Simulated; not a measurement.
`BB(C)F` + HI → `BB(C)I` + H–F at 700 K and 1 bar (ligand exchange at a B–F bond).

Program: an electronic-structure code. Geometries: PBE0-D4/def2-TZVP. ΔE: electronic, gas phase. CBS: MP2 limit from def2 TZ/QZ plus the TZ coupled-cluster correction, frozen cores. This one scheme is used for every species. def2 core potentials past Kr. For I outer-core shells are correlated without core-valence functions, which leaves a few kJ/mol of doubt a bond. Close contacts that the SMILES don't draw, and that count in the energies: I···B 2.66 Å in `BB(C)I`.

```
 species  CCSD(T)/CBS energy (Eh)  H − E (kJ/mol)  S (J/(mol·K))
`BB(C)F`               -190.46407           229.2          413.3
      HI               -298.03592            34.6          231.7
`BB(C)I`               -388.09126           227.0          446.1
     H–F               -100.39570            45.2          198.5
```

H − E and S are ideal-gas, rigid-rotor, harmonic terms from PBE0-D4/def2-TZVP, for one conformer and one mirror image of each species. 1 Eh = 2625.50 kJ/mol, R = 8.31446 J/(mol·K).

By hand: ΔE, ΔH, ΔS and ΔG.

ΔE = (-388.09126) + (-100.39570) − (-190.46407) − (-298.03592) = 0.01303 Eh = 34.2 kJ/mol. Δ(H − E) = 227.0 + 45.2 − 229.2 − 34.6 = 8.4, so ΔH = 42.6 kJ/mol. ΔS = 446.1 + 198.5 − 413.3 − 231.7 = -0.4 J/(mol·K). ΔG = 42.6 − 700 × (-0.4)/1000 = 42.9 kJ/mol.

By hand: the equilibrium constant, and the temperature at which ΔG would vanish if ΔH and ΔS stayed fixed.

log₁₀ K = −ΔG/(RT ln 10) = -3.2. ΔH and −TΔS have one sign here, so there is no such temperature.

The number of gas molecules stays the same, so ΔS is small and ΔH decides. A doubt of 5 kJ/mol in ΔE shifts log₁₀ K by 0.4 here. Other conformers and mirror images would add mixing entropy, several J/(mol·K) or more a flexible species. Modes under 60 cm⁻¹, often nearly free rotors, make the harmonic entropy too high. These are equilibria of isolated gas molecules and say nothing of rates. Largest T1 diagnostic: 0.012 (customary marks: 0.02 for closed shells, 0.045 for open ones).

ΔS is within the doubt of such terms, so its sign, and with it that verdict, could turn.

Wall-clock times of runs on species here (2 to 9 atoms): PBE0-D4/def2-TZVP relaxation (4 runs), 0.76 to 50 s each; PBE0-D4/def2-TZVP vibrational analysis (4 runs), 1.2 s to 1.8 min each. They ran on 2 threads of AMD EPYC 7B13 or Intel Xeon 6975P-C (where recorded). Some hosts were shared, and the program was a development build.
